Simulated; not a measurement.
A set of 12 reactions (ligand exchange), with CCSD(T)/CBS values in kJ/mol:

```json
{"reaction": "`NB(F)[SiH2]Cl` + `[OH][SnH3]` → `Cl[SiH2][O][SnH3]` + `NBF`", "ΔE": "-150.6"}
{"reaction": "`C[O][Ga]([Cl])[Cl]` + HBr → `[Cl][Ga]([Cl])[Br]` + CH₃OH", "ΔE": "-66.4"}
{"reaction": "`CN[SiH](N)F` + HBr → `CN[SiH](F)Br` + NH₃", "ΔE": "-32.1"}
{"reaction": "`BB(C)[SiH2]F` + `BO` → `BO[SiH2]F` + `BBC`", "ΔE": "-112.3"}
{"reaction": "`[SiH3]/C=C/I` + `B[SiH](O)[SiH3]` → `B[SiH]([SiH3])O[SiH3]` + `C=CI`", "ΔE": "-98.8"}
{"reaction": "`C=C(S)[SiH2][SiH3]` + `[NH2][AlH2]` → `[AlH2][NH][SiH3]` + `C=C([SiH3])S`", "ΔE": "-48.8"}
{"reaction": "`Cl[SiH2]Cl` + `BNC` → `BN(C)[SiH2]Cl` + HCl", "ΔE": "46.2"}
{"reaction": "`[F][GaH][O][SiH3]` + H₂S → `[F][GaH][SH]` + `O[SiH3]`", "ΔE": "-14.7"}
{"reaction": "`CC(C)OB(O)F` + NH₃ → `CC(C)OB(N)F` + H₂O", "ΔE": "23.8"}
{"reaction": "`[OH][AlH][SiH3]` + `[AlH2][SH]` → `[AlH2][S][AlH][SiH3]` + H₂O", "ΔE": "5.5"}
{"reaction": "`[SiH3][AlH][PH2]` + `O[SiH2][AlH2]` → `[AlH2][SiH2][O][AlH][SiH3]` + PH₃", "ΔE": "-162.9"}
{"reaction": "`C=[N][InH2]` + HBr → `[Br][InH2]` + `C=N`", "ΔE": "-153.9"}
```

Computed with an electronic-structure code on PBE0-D4/def2-TZVP structures; ΔE is electronic, products minus reactants. CCSD(T)/CBS adds triple-zeta CCSD(T) − MP2 to the extrapolated MP2 energy (def2 sets, frozen cores). This one scheme is used for every species. DFT in def2-TZVPP. B3LYP here is the variant with VWN-RPA as its local correlation; programs differ in this. def2 core potentials past Kr. For Br, Ga, I, In, Sn outer-core shells are correlated without core-valence functions, which leaves a few kJ/mol of doubt a bond. Scalar relativity is left out up to krypton. One conformer a species, not always the lowest. Close contacts that the SMILES don't draw, and that count in the energies: H···Al 2.01 Å in `[AlH2][S][AlH][SiH3]`; H···Al 1.82 Å in `[AlH2][SiH2][O][AlH][SiH3]`.

(1) Give the mean, mean absolute and largest difference (level minus CCSD(T)/CBS, kJ/mol) for: PBE-D4, r2SCAN-D4, PBE0-D4, B3LYP-D4, B2PLYP, PBE, r2SCAN, PBE0, HF/def2-TZVPP, MP2/def2-TZVPP, SCS-MP2/def2-TZVPP, CCSD/def2-TZVPP, MP2/CBS(def2), CCSD/CBS(def2). (Best estimate.)

The largest T1 diagnostic in the set is 0.015, for `C=[N][InH2]` (customary mark 0.02).

CCSD(T)/CBS is a level of theory with its own doubt, and the functionals carry their triple-zeta basis error, so these figures describe this set and don't rank the functionals.

Answers

(1) The calculation gave: 
```csv
level,mean,mean absolute,largest
PBE-D4,6.8,11.5,32.5
r2SCAN-D4,1.4,5.5,-14.5
PBE0-D4,2.4,8.8,20.3
B3LYP-D4,3.1,3.7,13.3
B2PLYP,3.4,4.8,20.3
PBE,8.6,11.4,29.8
r2SCAN,1.8,5.5,-12.0
PBE0,4.1,8.9,18.4
HF/def2-TZVPP,-1.2,21.1,48.7
MP2/def2-TZVPP,-0.8,3.4,-7.1
SCS-MP2/def2-TZVPP,0.3,6.1,13.2
CCSD/def2-TZVPP,2.0,4.6,13.0
MP2/CBS(def2),-2.9,3.4,-7.8
CCSD/CBS(def2),-0.2,3.3,7.8
```

Wall-clock times of runs on species here (2 to 16 atoms): PBE0-D4/def2-TZVPP single point (44 runs), 0.2 to 8.5 s each on 2 to 4 threads, plus one NVIDIA H100 GPU for 2 of the runs; B3LYP-D4/def2-TZVPP single point (44 runs), 0.25 to 13 s each on 2 to 4 threads, plus one NVIDIA H100 GPU for 2 of the runs; PBE0-D4/def2-TZVP relaxation (44 runs), 0.6 s to 2.3 min each on 2 to 4 threads, plus one NVIDIA H100 GPU for 3 of the runs; PBE0-D4/def2-TZVP vibrational analysis (36 runs), 0.8 s to 5 min each on 2 to 4 threads, plus one NVIDIA H100 GPU for 2 of the runs. They ran on various AMD EPYC, Arm Neoverse and Intel Xeon processors (where recorded). Some hosts and some GPUs were shared, and the program was a development build.
